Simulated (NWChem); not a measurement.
```json
[
 {"": "A", "SMILES": "IC(=C)I", "formula": "C2H2I2", "geometry optimised at": "PBE0/def2-SVP"},
 {"": "B", "SMILES": "C=C(F)I", "formula": "C2H2FI", "geometry optimised at": "PBE0/def2-SVP"},
 {"": "C", "SMILES": "[OH][Al]([OH])[F]", "formula": "AlH2O2F", "geometry optimised at": "PBE0/def2-SVP"},
 {"": "D", "SMILES": "OB(O)F", "formula": "BH2O2F", "geometry optimised at": "PBE0/def2-SVP"}
]
```

**Question.** Rank by vertical ionisation energy (ΔSCF), lowest first, as NWChem gives it at CAM-B3LYP/def2-SVP; def2 core potentials past Kr. Flexible species stand in one conformer each, which need not be the lowest.

**Answer.** A (9.14 eV), B (9.53 eV), C (11.88 eV), D (12.36 eV)
